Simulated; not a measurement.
Ionisation ladder of bismuth, from Bi66+ to Bi82+. Each ion is in the ground configuration listed by NIST, and IE = E(next ion) - E(this ion), with E = 0 for the bare nucleus. All-electron calculation, scalar-relativistic Kohn-Sham, LDA (Slater exchange, VWN5 correlation), spin-polarised, spherical densities, finite nucleus; open shells are filled with parallel spins first (spin-orbit coupling, left out, can overturn this in heavy ions); Fermi nuclear charge, rms radius 5.5211 fm. Program: a radial shooting solver on a logarithmic mesh with Libxc functionals.

Bi66+: configuration [Ne] 3s2 3p5; E (hartree) -16476.2160; IE, Delta-SCF (eV) 7897.6; <r> HOMO (bohr) 0.160; IE, NIST (eV) 7720; kind theory; error (eV) +177.6
Bi67+: configuration [Ne] 3s2 3p4; E (hartree) -16185.9850; IE, Delta-SCF (eV) 8035.3; <r> HOMO (bohr) 0.159; IE, NIST (eV) 7870; kind theory; error (eV) +165.3
Bi68+: configuration [Ne] 3s2 3p3; E (hartree) -15890.6935; IE, Delta-SCF (eV) 8213.4; <r> HOMO (bohr) 0.158; IE, NIST (eV) 8010; kind theory; error (eV) +203.4
Bi69+: configuration [Ne] 3s2 3p2; E (hartree) -15588.8576; IE, Delta-SCF (eV) 8355.9; <r> HOMO (bohr) 0.158; IE, NIST (eV) 8780; kind theory; error (eV) -424.1
Bi70+: configuration [Ne] 3s2 3p1; E (hartree) -15281.7837; IE, Delta-SCF (eV) 8496.3; <r> HOMO (bohr) 0.157; IE, NIST (eV) 8950; kind theory; error (eV) -453.7
Bi71+: configuration [Ne] 3s2; E (hartree) -14969.5490; IE, Delta-SCF (eV) 9298.3; <r> HOMO (bohr) 0.158; IE, NIST (eV) 9270; kind theory; error (eV) +28.3
Bi72+: configuration [Ne] 3s1; E (hartree) -14627.8443; IE, Delta-SCF (eV) 9452.1; <r> HOMO (bohr) 0.157; IE, NIST (eV) 9430; kind theory; error (eV) +22.1
Bi73+: configuration [Ne]; E (hartree) -14280.4874; IE, Delta-SCF (eV) 20796; <r> HOMO (bohr) 0.0594; IE, NIST (eV) 20130; kind theory; error (eV) +665.6
Bi74+: configuration [He] 2s2 2p5; E (hartree) -13516.2644; IE, Delta-SCF (eV) 21174; <r> HOMO (bohr) 0.0591; IE, NIST (eV) 20500; kind theory; error (eV) +674.1
Bi75+: configuration [He] 2s2 2p4; E (hartree) -12738.1323; IE, Delta-SCF (eV) 21545; <r> HOMO (bohr) 0.0588; IE, NIST (eV) 20920; kind theory; error (eV) +625.3
Bi76+: configuration [He] 2s2 2p3; E (hartree) -11946.3584; IE, Delta-SCF (eV) 22046; <r> HOMO (bohr) 0.0584; IE, NIST (eV) 21300; kind theory; error (eV) +746.4
Bi77+: configuration [He] 2s2 2p2; E (hartree) -11136.1688; IE, Delta-SCF (eV) 22435; <r> HOMO (bohr) 0.0581; IE, NIST (eV) 24150; kind theory; error (eV) -1715.1
Bi78+: configuration [He] 2s2 2p1; E (hartree) -10311.7009; IE, Delta-SCF (eV) 22816; <r> HOMO (bohr) 0.0578; IE, NIST (eV) 24640; kind theory; error (eV) -1824.2
Bi79+: configuration [He] 2s2; E (hartree) -9473.2339; IE, Delta-SCF (eV) 25312; <r> HOMO (bohr) 0.0640; IE, NIST (eV) 25260; kind theory; error (eV) +52.5
Bi80+: configuration [He] 2s1; E (hartree) -8543.0174; IE, Delta-SCF (eV) 25701; <r> HOMO (bohr) 0.0638; IE, NIST (eV) 25656.9; kind theory; error (eV) +43.8
Bi81+: configuration [He]; E (hartree) -7598.5337; IE, Delta-SCF (eV) 102558; <r> HOMO (bohr) 0.0157; IE, NIST (eV) 102251.8; kind theory; error (eV) +305.8
Bi82+: configuration 1s1; E (hartree) -3829.6119; IE, Delta-SCF (eV) 104209; <r> HOMO (bohr) 0.0156; IE, NIST (eV) 104133.4; kind theory; error (eV) +75.6

Reference values: NIST Atomic Spectra Database (exp. = measured, semi-emp. = semi-empirical, theory = theoretical value adopted there). The ionisation energy per charge of the ion left behind rises most, in proportion, at Bi81+ ([He]), from 317.29 to 1250.7 eV. Open shells are spherical and high-spin; term and fine-structure splittings are not resolved. Spin-orbit splitting is averaged out at the scalar-relativistic level.

Cost: 17 timed runs behind this took 0.03 to 0.12 s of wall time each (median 0.08 s), on one thread (processor not recorded).
